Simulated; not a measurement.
Reactions of CH8BGeN, SMILES `CN[BH][GeH3]`.

Calculated with an electronic-structure code (gas phase, PBE0-D4/def2-TZVP geometries, no zero-point term in ΔE). CBS: MP2 limit from def2 TZ/QZ plus the TZ coupled-cluster correction, frozen cores. This one scheme is used for every species. Functionals use def2-TZVPP. B3LYP here is the variant with VWN-RPA as its local correlation; programs differ in this. Triplets are unrestricted, without spin–orbit coupling. For Br, Ge outer-core shells are correlated without core-valence functions, which leaves a few kJ/mol of doubt a bond. Scalar relativity is left out up to krypton. One conformer a species, not always the lowest.

```json
{"reaction": "`CN[BH][GeH3]` + `OC(O)=S` → `OC(=S)[O][GeH3]` + `BNC`", "MP2/CBS(def2) (kJ/mol)": "-40", "B3LYP-D4 (kJ/mol)": "-42"}
{"reaction": "`CN[BH][GeH3]` → `N[BH][GeH3]` + `[CH2]` (triplet)", "MP2/CBS(def2) (kJ/mol)": "415", "B3LYP-D4 (kJ/mol)": "399"}
{"reaction": "`CN[BH][GeH3]` + HBr → `[GeH3][Br]` + `BNC`", "MP2/CBS(def2) (kJ/mol)": "-87", "B3LYP-D4 (kJ/mol)": "-87"}
{"reaction": "`CN[BH][GeH3]` + H₂S → `CNBS` + GeH₄", "MP2/CBS(def2) (kJ/mol)": "-72", "B3LYP-D4 (kJ/mol)": "-71"}
{"reaction": "`CN[BH][GeH3]` → `[BH2][GeH]([CH3])[NH2]`", "MP2/CBS(def2) (kJ/mol)": "89", "B3LYP-D4 (kJ/mol)": "106"}
{"reaction": "`CN[BH][GeH3]` + CH₃SH → `CS[BH][GeH3]` + CH₃NH₂", "MP2/CBS(def2) (kJ/mol)": "41", "B3LYP-D4 (kJ/mol)": "47"}
```

Q: Give the CCSD(T)/CBS values in the same order. (Best estimate.)

A: Computed: -36, 405, -81, -66, 95, 43 kJ/mol.

Largest T1 diagnostic: 0.016, for `OC(O)=S`.

Wall-clock times of runs on species here (2 to 12 atoms): PBE0-D4/def2-TZVPP single point (15 runs), 0.25 to 4.2 s each; B3LYP-D4/def2-TZVPP single point (15 runs), 0.25 to 7 s each; CCSD(T)/def2-TZVPP single point (15 runs), 0.3 s to 3.4 min each; PBE0-D4/def2-TZVP vibrational analysis (12 runs), 1.9 s to 2.5 min each. They ran on 2 to 4 threads of various AMD EPYC, Arm Neoverse and Intel Xeon processors (where recorded). Some hosts were shared, and the program was a development build.
